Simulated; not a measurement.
Results of a calculation; reference values are marked as such.
All-electron atom: neutral roentgenium in [Rn] 5f14 6d10 7d1 (a chosen configuration; the ground configuration is not known). Level of theory: Dirac Kohn-Sham, PBE, spin-unpolarised, spherical densities, finite nucleus; open shells are shared between the two j in proportion to 2j + 1; Fermi nuclear charge, rms radius 6.05 fm (estimated from 0.836 A^(1/3) + 0.57 fm) (a radial shooting solver on a logarithmic mesh with Libxc functionals).

X-ray form factor f0, the Fourier transform of the density (f0(0) = 111):

| sin(theta)/lambda (1/angstrom) | f0 (electrons) |
|---|---|
| 0.05 | 108.828 |
| 0.1 | 105.430 |
| 0.15 | 100.744 |
| 0.2 | 95.447 |
| 0.25 | 90.100 |
| 0.3 | 84.999 |
| 0.4 | 75.916 |
| 0.5 | 68.293 |
| 0.6 | 61.862 |
| 0.8 | 51.704 |
| 1 | 44.231 |
| 1.25 | 37.474 |
| 1.5 | 32.429 |
| 2 | 24.645 |

Cost: the run behind this needed 0.32 s of wall time on one thread of Arm Neoverse N1. The host was shared with other jobs.
